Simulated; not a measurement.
Neutral moscovium, 115 electrons, occupied as [Rn] 5f14 6d10 7s2 7p3 (a chosen configuration; the ground configuration is not known).

Calculated with a radial shooting solver on a logarithmic mesh with Libxc functionals: scalar-relativistic Kohn-Sham, PBE, spin-unpolarised, spherical densities, finite nucleus; Fermi nuclear charge, rms radius 6.1 fm (estimated from 0.836 A^(1/3) + 0.57 fm).

Energy parts (eV):
total: -1372175.91
kinetic: 1862097.82
electron-nucleus: -3697816.96
Hartree: 483096.93
exchange-correlation: -19553.70

Orbitals (lengths in bohr, moments of r in powers of bohr; <r^-3> diverges for s and p1/2):
\begin{tabular}{lrrrr}
orbital & occ. & eigenvalue (eV) & <1/r> & <r^-3> \\ \hline
1s & 2 & -206853.4 & 201.2 & - \\
2s & 2 & -42694.46 & 47.48 & - \\
2p & 6 & -31419.23 & 32.56 & 132400 \\
3s & 2 & -11523.76 & 16.76 & - \\
3p & 6 & -8527.932 & 12.76 & 35270 \\
3d & 10 & -6811.773 & 11.41 & 2963 \\
4s & 2 & -3341.484 & 7.304 & - \\
4p & 6 & -2373.526 & 5.822 & 10360 \\
4d & 10 & -1721.484 & 5.189 & 824.2 \\
4f & 14 & -1130.129 & 4.818 & 193.4 \\
5s & 2 & -894.1534 & 3.470 & - \\
5p & 6 & -569.8447 & 2.796 & 3022 \\
5d & 10 & -329.8196 & 2.393 & 214.5 \\
6s & 2 & -176.4410 & 1.605 & - \\
5f & 14 & -111.9661 & 1.973 & 38.18 \\
6p & 6 & -85.8857 & 1.229 & 649.9 \\
6d & 10 & -21.7435 & 0.8815 & 29.73 \\
7s & 2 & -18.4625 & 0.6265 & - \\
7p & 3 & -4.2275 & 0.3832 & 52.01 \\
\end{tabular}

The highest occupied level is 7p at -4.227 eV. Summed over all electrons, <r^2> = 96.13 bohr^2, which gives a Langevin (diamagnetic) susceptibility term of -76.1 x 10^-6 cm^3/mol. The density falls to 0.001 e/bohr^3 at r = 4.93 bohr. The electron density at the nucleus is 5.385e+07 e/bohr^3 (large components only).

Cost: the calculation behind this took 0.28 s (wall time) on one thread (processor not recorded).
